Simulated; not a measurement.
Reactions of C$_{2}$H$_{6}$FNSn, SMILES `C[N](C)[Sn][F]`.

Computed with an electronic-structure code on PBE0-D4/def2-TZVP structures; ΔE is electronic, products minus reactants. CBS: MP2 limit from def2 TZ/QZ plus the TZ coupled-cluster correction, frozen cores. This one scheme is used for every species, atoms too. Functionals use def2-TZVPP. Open shells (•) are unrestricted, without spin–orbit coupling. Spin–orbit coupling would lower the free atoms: a little for C, F; strongly for Sn. def2 core potentials past Kr. Bonds to Br, Sn are less sure, by a few kJ/mol each and by 10 to 20 or more in all where they break to atoms, as the def2 sets lack core-valence functions. Scalar relativity is left out up to krypton. Each species was taken in one conformer, which may not be the lowest.

```
                                             reaction  B97M-V (kJ/mol)
       `C[N](C)[Sn][F]` → 2 C• + F• + 6 H• + N• + Sn•             4026
`C[N](C)[Sn][F]` + `CNC` → `C[N](C)[Sn][N](C)C` + H–F              107
     `C[N](C)[Sn][F]` + CH₃SH → `C[S][Sn][F]` + `CNC`              -49
        `C[N](C)[Sn][F]` + H–F → `[F][Sn][F]` + `CNC`              -70
      `C[N](C)[Sn][F]` + NH₃ → `[NH2][Sn][F]` + `CNC`               11
     `C[N](C)[Sn][F]` + CH₃OH → `C[O][Sn][F]` + `CNC`              -29
     `C[N](C)[Sn][F]` + H₂O → `C[N](C)[Sn][OH]` + H–F               60
       `C[N](C)[Sn][F]` + HBr → `[F][Sn][Br]` + `CNC`              -95
     `C[N](C)[Sn][F]` + HCl → `C[N](C)[Sn][Cl]` + H–F              -22
       `C[N](C)[Sn][F]` + H₂S → `[F][Sn][SH]` + `CNC`              -50
```

(1) Give the CCSD(T)/CBS values in the same order. (Estimate.)

Largest T1 diagnostic: 0.017, for `C[O][Sn][F]`.

## Answers

(1) The program gave: 4027, 84, -41, -48, 15, -20, 51, -88, -33, -40 kJ/mol.

Wall times of runs on species here (2 to 19 atoms): PBE0-D4/def2-TZVPP single point (19 runs), 0.15 to 7 s each on 2 to 4 threads, plus one NVIDIA H100 GPU for one of the runs; PBE0-D4/def2-TZVP vibrational analysis (18 runs), 0.8 s to 4.2 min each on 2 to 4 threads. They ran on various AMD EPYC, Arm Neoverse and Intel Xeon processors (where recorded). Some hosts and some GPUs were shared with other jobs. The program was a development build.
